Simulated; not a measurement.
# Two structures, one formula

The two ends of one reaction step of C4H12GeS, closed shell (PBE0-D4/def2-TZVP).

A:

```
18
angstrom
Ge -0.0859 -2.8067 1.2025
S -0.6960 -2.3570 -0.8833
C 0.2526 1.2037 -0.3297
C -0.2326 1.5877 -1.6908
C -0.7521 1.3167 0.7708
C 1.4936 0.7711 -0.1160
H 0.0655 -1.2454 -0.9329
H -0.5540 -1.6951 2.1560
H -0.7732 -4.1314 1.5573
H 1.4410 -2.9528 1.2931
H -1.0942 0.9756 -1.9788
H -0.5736 2.6280 -1.6993
H 0.5435 1.4725 -2.4483
H -0.3270 1.0525 1.7395
H -1.6056 0.6582 0.5762
H -1.1475 2.3358 0.8308
H 2.2122 0.6900 -0.9243
H 1.8333 0.4967 0.8771
```

B:

```xyz
18
angstrom
Ge -0.3617 -2.3626 1.2187
S -0.6349 -1.3436 -0.7261
C -0.0186 0.3806 -0.4530
C -0.4191 1.1229 -1.7223
C -0.6853 1.0169 0.7553
C 1.4947 0.3821 -0.3021
H 1.9736 -0.0704 -1.1720
H -1.3484 -1.8498 2.2831
H -0.6439 -3.8398 0.9149
H 1.0735 -2.1945 1.7502
H -1.5038 1.1356 -1.8453
H -0.0652 2.1567 -1.6681
H 0.0218 0.6578 -2.6066
H -0.3897 0.5279 1.6867
H -1.7726 0.9708 0.6752
H -0.3871 2.0677 0.8291
H 1.8562 1.4112 -0.2035
H 1.8105 -0.1694 0.5858
```

Program: an electronic-structure code. Basis: def2-TZVPP. Cores are frozen in the correlated methods. Filled d shells of the heavier atoms are correlated. The def2 sets are not built for correlating such inner shells, so the correlated values are less sure here. B3LYP uses VWN-RPA correlation.

Problem. Which structure is lower at CCSD(T), and by how much? (Judge from chemistry; the value comes from the calculation.)

Solution. By the calculation: B, by 17.17 kcal/mol (electronic energy, against the other). By their contacts, A is a complex of GeH₄S ([SH][GeH3]) + C₄H₈ (C=C(C)C) and B is C₄H₁₂GeS ([CH3][C]([CH3])([CH3])[S][GeH3]).

All methods give the same order:

```csv
method,E(B) − E(A) (kcal/mol)
SPW92,-23.17
PBE-D4,-16.56
BLYP-D4,-12.07
r2SCAN-D4,-17.12
B97M-V,-15.74
PBE0-D4,-18.68
B3LYP-D4,-13.79
r2SCAN0-D4,-18.68
BHLYP-D4,-15.76
CAM-B3LYP-D4,-15.17
wB97X-V,-18.69
wB97M-V,-17.17
B2PLYP,-14.29
PBE-QIDH,-20.74
RPA on PBE,-17.01
HF,-9.77
MP2,-20.28
CCSD,-16.42
CCSD(T),-17.17
```

The T1 diagnostic stays at or below 0.011.

Labels in which every atom is bracketed show which atoms are joined, not bond orders.

For scale, one of the runs: CCSD(T)/def2-TZVPP, 382 basis functions, launched by `dft run in.yaml --threads 2 --pin off --events-out ev --progress --plain --max-ram 20480MiB --backend cuda --devices 0, --max-vram 18GiB`. Time: 13 s of wall clock on 2 CPU threads of an AMD EPYC 7R13 and a share of one NVIDIA H100; the host was shared. Peak host memory: 0.87 GiB.
